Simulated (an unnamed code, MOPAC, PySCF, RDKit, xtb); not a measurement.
Noncovalent pair: GeH3I (SMILES [GeH3][I]) (first 5 atoms) with CH4 (SMILES C); geometry from B3LYP-D3(BJ)/def2-TZVP.
(charge 0, multiplicity 1):
```xyz
10

Ge    -0.96600     1.13646     0.75836
I      0.21708    -0.99698     0.05100
H      0.06753     2.02845     1.45395
H     -1.50920     1.79795    -0.51394
H     -2.09979     0.74161     1.71024
C      0.09233    -0.02976     4.28169
H      0.47234    -0.61882     3.44841
H      0.47133    -0.43786     5.21756
H      0.42162     1.00352     4.17883
H     -0.99641    -0.06640     4.28581
```

```json
[
 {"level": "UFF", "interaction energy (kcal/mol)": "-1.33", "cost": "-"},
 {"level": "GFN-FF", "interaction energy (kcal/mol)": "-0.98", "cost": "-"},
 {"level": "AM1", "interaction energy (kcal/mol)": "0.22", "cost": "-"},
 {"level": "PM6", "interaction energy (kcal/mol)": "-0.45", "cost": "-"},
 {"level": "GFN2-xTB", "interaction energy (kcal/mol)": "-1.88", "cost": "-"},
 {"level": "HF/3-21G (no counterpoise)", "interaction energy (kcal/mol)": "-0.13", "cost": "-"},
 {"level": "HF/def2-TZVPPD", "interaction energy (kcal/mol)": "0.94", "cost": "-"},
 {"level": "HF/def2-QZVPPD", "interaction energy (kcal/mol)": "0.94", "cost": "-"},
 {"level": "SVWN5/def2-TZVPPD", "interaction energy (kcal/mol)": "-1.93", "cost": "×0.7"},
 {"level": "PBE-D3(BJ)/def2-TZVPPD", "interaction energy (kcal/mol)": "-1.46", "cost": "×1"},
 {"level": "PBE-D4/def2-TZVPPD", "interaction energy (kcal/mol)": "-1.40", "cost": "×1"},
 {"level": "BLYP-D4/def2-TZVPPD", "interaction energy (kcal/mol)": "-1.03", "cost": "×0.9"},
 {"level": "revPBE/def2-TZVPPD", "interaction energy (kcal/mol)": "1.03", "cost": "×0.9"},
 {"level": "revPBE-D3(BJ)/def2-TZVPPD", "interaction energy (kcal/mol)": "-1.48", "cost": "×0.9"},
 {"level": "revPBE-D4/def2-TZVPPD", "interaction energy (kcal/mol)": "-1.11", "cost": "×0.9"},
 {"level": "r2SCAN/def2-TZVPPD", "interaction energy (kcal/mol)": "-0.52", "cost": "×2"},
 {"level": "r2SCAN-D3(BJ)/def2-TZVPPD", "interaction energy (kcal/mol)": "-1.07", "cost": "×2"},
 {"level": "r2SCAN-D4/def2-TZVPPD", "interaction energy (kcal/mol)": "-0.96", "cost": "×2"},
 {"level": "B97M-V/def2-TZVPPD", "interaction energy (kcal/mol)": "-1.11", "cost": "×3"},
 {"level": "B3LYP/3-21G (no counterpoise)", "interaction energy (kcal/mol)": "-0.55", "cost": "-"},
 {"level": "B3LYP/def2-TZVPPD", "interaction energy (kcal/mol)": "0.68", "cost": "×1"},
 {"level": "B3LYP-D3(BJ)/def2-TZVPPD", "interaction energy (kcal/mol)": "-1.42", "cost": "×1"},
 {"level": "PBE0-D3(BJ)/def2-TZVPPD", "interaction energy (kcal/mol)": "-1.43", "cost": "×1"},
 {"level": "PBE0-D4/def2-TZVPPD", "interaction energy (kcal/mol)": "-1.30", "cost": "×1"},
 {"level": "BHLYP/def2-TZVPPD", "interaction energy (kcal/mol)": "0.27", "cost": "×1"},
 {"level": "BHLYP-D3(BJ)/def2-TZVPPD", "interaction energy (kcal/mol)": "-1.34", "cost": "×1"},
 {"level": "BHLYP-D4/def2-TZVPPD", "interaction energy (kcal/mol)": "-1.30", "cost": "×1"},
 {"level": "CAM-B3LYP-D3(BJ)/def2-TZVPPD", "interaction energy (kcal/mol)": "-1.29", "cost": "×2"},
 {"level": "CAM-B3LYP-D4/def2-TZVPPD", "interaction energy (kcal/mol)": "-1.16", "cost": "×2"},
 {"level": "wB97X-V/def2-TZVPPD", "interaction energy (kcal/mol)": "-1.19", "cost": "×3"},
 {"level": "wB97M-V/def2-TZVPPD", "interaction energy (kcal/mol)": "-1.15", "cost": "×4"},
 {"level": "B2PLYP/def2-TZVPPD", "interaction energy (kcal/mol)": "0.00", "cost": "×2"},
 {"level": "B2PLYP-D3(BJ)/def2-TZVPPD", "interaction energy (kcal/mol)": "-1.08", "cost": "×2"},
 {"level": "MP2/def2-SVPD", "interaction energy (kcal/mol)": "-0.72", "cost": "-"},
 {"level": "MP2/def2-QZVPPD", "interaction energy (kcal/mol)": "-1.09", "cost": "×2"},
 {"level": "MP2/CBS(def2-TZVPPD, def2-QZVPPD)", "interaction energy (kcal/mol)": "-1.18", "cost": "×3"},
 {"level": "SCS-MP2/def2-TZVPPD", "interaction energy (kcal/mol)": "-0.51", "cost": "-"},
 {"level": "CCSD/def2-SVPD", "interaction energy (kcal/mol)": "-0.48", "cost": "-"},
 {"level": "CCSD(T)/def2-SVPD", "interaction energy (kcal/mol)": "-0.69", "cost": "×3"},
 {"level": "MP2/CBS(def2-TZVPPD, def2-QZVPPD) + ΔCCSD(T)/def2-SVPD", "interaction energy (kcal/mol)": "-1.15", "cost": "×6"}
]
```

The rows run from -1.93 (SVWN5/def2-TZVPPD) to 1.03 kcal/mol (revPBE/def2-TZVPPD). From def2-SVPD to def2-QZVPPD MP2 changes by -0.36. The dispersion term adds -2.50 in revPBE-D3(BJ), -2.14 in revPBE-D4, -0.55 in r2SCAN-D3(BJ). The 9 functionals in def2-TZVPPD without D3 or D4 span 2.96, from SVWN5 to revPBE.

Interaction energies are E(AB) − E(A) − E(B) at the monomers' geometry in the complex; basis-set methods are counterpoise corrected. Rows marked so take none. RDKit's UFF carries no charges.

Cores are frozen in the correlated methods. Filled d and f shells under p-block atoms count as core. CBS(a, b) extrapolates the correlation energy as X⁻³ and adds the Hartree–Fock energy of set b. Rows in 3-21G carry no dispersion term and start afresh at each structure; the Pople sets are all-electron and without relativity. The state reached by AM1, PM6 isn't checked.

Programs: the unnamed code with Gaussian orbitals; MOPAC for AM1, PM6 (differences of heats of formation); PySCF for 3-21G rows, the dispersion terms; RDKit for the force fields; xtb for the GFN methods.  In def2 rows elements past Kr take small-core potentials, without spin–orbit coupling.

Costs are rough ratios of core time to PBE/def2-TZVPPD (about 10 s over the structures, on one shared machine); a dash marks a level with no comparable run of its own.
